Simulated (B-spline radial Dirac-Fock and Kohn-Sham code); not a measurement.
## Radiative decay of the K hole in At⁺

System: the At⁺ ion, [Xe] 4f14 5d10 6s2 6p4.

Method: one-electron (LDA, Dirac) transition rates at Dirac-Fock energies. Computed with an atomic code on a B-spline grid.

```
        line  multipole  energy (eV)  rate (s⁻¹)  share (%)
        K-L1         M1      78231.4    6.42e+13     0.0641
  Kα2 (K-L2)         E1      78942.3    2.95e+16       29.5
  Kα1 (K-L3)         E1      81512.2    4.90e+16       49.0
        K-M1         M1      91399.5    2.03e+13     0.0203
  Kβ3 (K-M2)         E1      91718.1    5.45e+15       5.44
  Kβ1 (K-M3)         E1      92303.2    1.07e+16       10.7
Kβ5'' (K-M4)         E2      92815.9    1.63e+14      0.163
 Kβ5' (K-M5)         E2      92937.0    1.94e+14      0.194
Kβ2'' (K-N2)         E1      94813.7    1.32e+15       1.32
 Kβ2' (K-N3)         E1      94961.0    2.63e+15       2.63
        K-N4         E2      95188.0    4.48e+13     0.0448
        K-N5         E2      95215.4    5.34e+13     0.0533
        K-O2         E1      95572.3    2.79e+14      0.279
        K-O3         E1            –    5.47e+14      0.547
        K-P2         E1      95716.0    2.57e+13     0.0257
        K-P3         E1      95719.7    4.83e+13     0.0482
```

The listed lines hold 100.0 % of the radiative rate. A dash stands for an energy that rests on an unreliable hole state. The radiative width is 65.9 eV in the length form and 67.4 eV in the velocity form; the two differ because the transition energies are not eigenvalue differences of the potential that gave the orbitals. Kα2/Kα1 is 0.603 and Kβ/Kα is 0.273.
